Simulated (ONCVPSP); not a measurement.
## beryllium (Be): ONCV pseudisation with PBE, scalar-relativistic reference atom.

Input for ONCVPSP 4.0.1:

```
# ATOM AND REFERENCE CONFIGURATION
# atsym  z   nc   nv     iexc    psfile
  Be 4.00    1    2        4      upf
#
#   n    l    f
    1    0    2.00
    2    0    1.75
    2    1    0.25
#
# PSEUDOPOTENTIAL AND OPTIMIZATION
# lmax
    2
#
#   l,   rc,      ep,       ncon, nbas, qcut
    0    1.75    0.00    3    7    4.30
    1    4.00    0.00    4    8    4.00
    2    4.20    0.08    4    9    2.60
#
# LOCAL POTENTIAL
# lloc, lpopt,  rc(5),   dvloc0
    4    5    1.30    0.00
#
# VANDERBILT-KLEINMAN-BYLANDER PROJECTORs
# l, nproj, debl
    0    1    1.20
    1    1    4.00
    2    2    3.60
#
# MODEL CORE CHARGE
# icmod, fcfact, rcfact
    3    1.50    1.55
#
# LOG DERIVATIVE ANALYSIS
# epsh1, epsh2, depsh
   -2.00    5.00    0.02
#
# OUTPUT GRID
# rlmax, drl
    6.00    0.01
#
# TEST CONFIGURATIONS
# ncnf
    4
# nvcnf
#   n    l    f
    2
    2    0    2.00
    2    1    0.00
#
    2
    2    0    1.00
    2    1    0.00
#
    2
    2    0    1.50
    2    1    0.00
#
    2
    2    0    1.00
    2    1    1.00
#
```

Command:

```bash
oncvpsp.x < Be.dat > Be.out
```

Output (shortened: citation, most of the input echo, consistency checks and plot data are left out):

```
ONCVPSP  (Optimized Norm-Conservinng Vanderbilt PSeudopotential)
scalar-relativistic version 4.0.1

#   n    l    f        energy (Ha)
    1    0    2.00    -3.9172775E+00
    2    0    1.75    -2.1188004E-01
    2    1    0.25    -7.9487275E-02

Reference configufation results
  iterations    22
  all-electron total energy (Ha)   -1.45998255D+01

Begin loop to  construct optimized pseudo wave functions
and semi-local pseudopoentials for all angular momenta

Calculating optimized projector #   1

 for l=   0

    Fraction of norm inside rc  0.240615
    Optimizing pswf for qcut=   4.31 a_B^-1,  ecut=   9.28 Ha
    Residual kinetic energy error=  3.15D-05 Ha

    Energy error per electron        Cutoff
         Ha          eV             Ha
         0.01000     0.27211        2.96
         0.00100     0.02721        5.94
         0.00010     0.00272        8.21
         0.00001     0.00027       16.95

Calculating optimized projector #   1

 for l=   1

    Fraction of norm inside rc  0.743435
    Optimizing pswf for qcut=   4.00 a_B^-1,  ecut=   8.01 Ha
    Residual kinetic energy error=  2.03D-09 Ha

    Energy error per electron        Cutoff
         Ha          eV             Ha
         0.01000     0.27211        2.30
         0.00100     0.02721        3.61
         0.00010     0.00272        4.75
         0.00001     0.00027        5.67

   Wellstate for l =  2  n =  3
     eigenvalue =   0.0800
     asymptotic potential =   0.5800
     half-point radius = 14.3254

   Wellstate for l =  2  n =  8
     eigenvalue =   3.6800
     asymptotic potential =   4.1800
     half-point radius =  6.6551

Calculating optimized projector #   1

 for l=   2

    Fraction of norm inside rc  0.112425
    Optimizing pswf for qcut=   2.60 a_B^-1,  ecut=   3.39 Ha
    Residual kinetic energy error=  5.15D-07 Ha

    Energy error per electron        Cutoff
         Ha          eV             Ha
         0.01000     0.27211        0.38
         0.00100     0.02721        1.02
         0.00010     0.00272        1.84
         0.00001     0.00027        2.52

Calculating optimized projector #   2

 for l=   2

    Fraction of norm inside rc  0.245681
    Optimizing pswf for qcut=   2.60 a_B^-1,  ecut=   3.39 Ha
    Residual kinetic energy error=  1.42D-01 Ha

    Energy error per electron        Cutoff
         Ha          eV             Ha
         0.01000     0.27211       10.01
         0.00100     0.02721       21.12
         0.00010     0.00272       23.88
         0.00001     0.00027       32.13

Construct Vanderbilt / Kleinmman-Bylander projectors

B matrix Hermiticity error, ll=   2
   1   2    1.6446E-05

  Orthonormal projector coefficients  2.2920E+00 -4.8527E-01

Model core correction analysis
  based on d2Exc/dn_idn_j

d2excae - all-electron derivatives

   -4.727345D-02   -3.862920D-02
   -3.863260D-02   -3.610457D-02

d2excps - pseudofunction derivatives with no core correction

   -4.883578D-02   -4.115882D-02
   -4.116342D-02   -3.854864D-02

rms 2nd derivative error    2.303170E-03

rmatch, rhocmatch    1.0271    0.2591

Teter function model core charge with specified parameters

d2excps - pseudofunction derivatives with core correction

   -4.735131D-02   -4.025142D-02
   -4.025587D-02   -3.789020D-02

rms 2nd derivative error    1.454403E-03

Pseudoatom total energy   -0.969171

Diagnostic tests using Vanderbilt-Kleinman-Bylander pseudopotentials
  1 or more projectors used as specified by nproj input data

   l    rcore       rmatch      e in        delta e   norm test  slope test

   0   1.7596904   1.8131184  -0.2118800   0.0000065   1.0000146   0.9998409

   1   4.0175159   4.1394964  -0.0794873  -0.0000001   0.9999996   1.0000011

   2   4.2144553   4.3424153   0.0800000   0.0000002   0.9999952   0.9999952
run_diag: lschvkbbe ERROR   2   6   2  60  3.67999999E+00  3.77414733E+00
   2   4.2144553   4.3424153   3.6800000   0.0941473   0.0549689   0.0706677

 Testing for bound ghosts
   n   l    E NL Schr. Eq   E Basis Diag.   E Cutoff

   1   0       -0.211874       -0.191986     40.19

   2   1       -0.079487       -0.079226     13.76

 Testing for highly-localized positive-energy ghosts
       l    <radius>/rc     E Basis Diag.   E Cutoff

       2        0.500745        3.587761     24.79  WARNING - GHOST(+)

Test configuration 0

   n   l     f        eae           eps        diff
   1   0  2.0000   -3.91727750
   2   0  1.7500   -0.21188004   -0.21187356    6.48D-06
   2   1  0.2500   -0.07948728   -0.07948734   -6.89D-08

    Total energies and differences
      AE_ref= -1.45998255D+01  AE_tst= -1.45998255D+01  dif=  0.00D+00
      PS_ref= -9.69170937D-01  PS_tst= -9.69170937D-01  dif= -1.22D-15
      PSP excitation error=  1.22D-15

Test configuration 1

   n   l     f        eae           eps        diff
   1   0  2.0000   -3.90325919
   2   0  2.0000   -0.20615309   -0.20578874    3.64D-04

    Total energies and differences
      AE_ref= -1.45998255D+01  AE_tst= -1.46328711D+01  dif= -3.30D-02
      PS_ref= -9.69170937D-01  PS_tst= -1.00218026D+00  dif= -3.30D-02
      PSP excitation error= -3.63D-05

Test configuration 2

   n   l     f        eae           eps        diff
   1   0  2.0000   -4.32864212
   2   0  1.0000   -0.50348368   -0.50205243    1.43D-03

    Total energies and differences
      AE_ref= -1.45998255D+01  AE_tst= -1.42818952D+01  dif=  3.18D-01
      PS_ref= -9.69170937D-01  PS_tst= -6.51966863D-01  dif=  3.17D-01
      PSP excitation error=  7.26D-04

Test configuration 3

   n   l     f        eae           eps        diff
   1   0  2.0000   -4.10095771
   2   0  1.5000   -0.34904321   -0.34833531    7.08D-04

    Total energies and differences
      AE_ref= -1.45998255D+01  AE_tst= -1.44946650D+01  dif=  1.05D-01
      PS_ref= -9.69170937D-01  PS_tst= -8.64234024D-01  dif=  1.05D-01
      PSP excitation error=  2.24D-04

Test configuration 4

   n   l     f        eae           eps        diff
   1   0  2.0000   -3.95544474
   2   0  1.0000   -0.22655532   -0.22789373   -1.34D-03
   2   1  1.0000   -0.09315356   -0.09357376   -4.20D-04

    Total energies and differences
      AE_ref= -1.45998255D+01  AE_tst= -1.45001177D+01  dif=  9.97D-02
      PS_ref= -9.69170937D-01  PS_tst= -8.69129274D-01  dif=  1.00D-01
      PSP excitation error= -3.34D-04
```

The run took about 2.9 s on one core of a shared server CPU.
